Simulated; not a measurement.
Question: All-electron atom: No22+ in [Hg]. All-electron calculation, scalar-relativistic Kohn-Sham, r2SCAN, spin-polarised, spherical densities, finite nucleus; meta-GGA in the generalised Kohn-Sham scheme; Fermi nuclear charge, rms radius 5.9 fm (estimated from 0.836 A^(1/3) + 0.57 fm). Program: a radial shooting solver on a logarithmic mesh with Libxc functionals. Some entries of the table are withheld. Estimate them.

| orbital | occ. | eigenvalue (hartree) | <r^2> (bohr^2) |
|---|---|---|---|
| 1s | 2 | -5535.700 | (1) |
| 2s | 2 | -1096.040 | 0.002837 |
| 2p | 6 | -876.4155 | 0.002707 |
| 3s | 2 | -300.8818 | 0.01822 |
| 3p | 6 | -241.1350 | 0.02049 |
| 3d | 10 | -197.3177 | 0.01727 |
| 4s | 2 | -95.54779 | 0.08200 |
| 4p | 6 | -76.01082 | 0.09857 |
| 4d | 10 | -59.19276 | 0.1062 |
| 4f | 14 | -42.50828 | 0.09862 |
| 5s | 2 | -36.38379 | 0.3199 |
| 5p | 6 | -29.81536 | 0.3996 |
| 5d | 10 | -23.57857 | 0.4888 |
| 6s | 2 | -18.01804 | (2) |
| 6p | 0 | -15.44310 | 1.281 |
| 7s | 0 | -10.72149 | 2.632 |

Answer: 
(1) 1s <r^2> (bohr^2): 0.0001927
(2) 6s <r^2> (bohr^2): 1.034

Run time: the run behind this needed 0.3 s of wall time on one thread (processor not recorded).
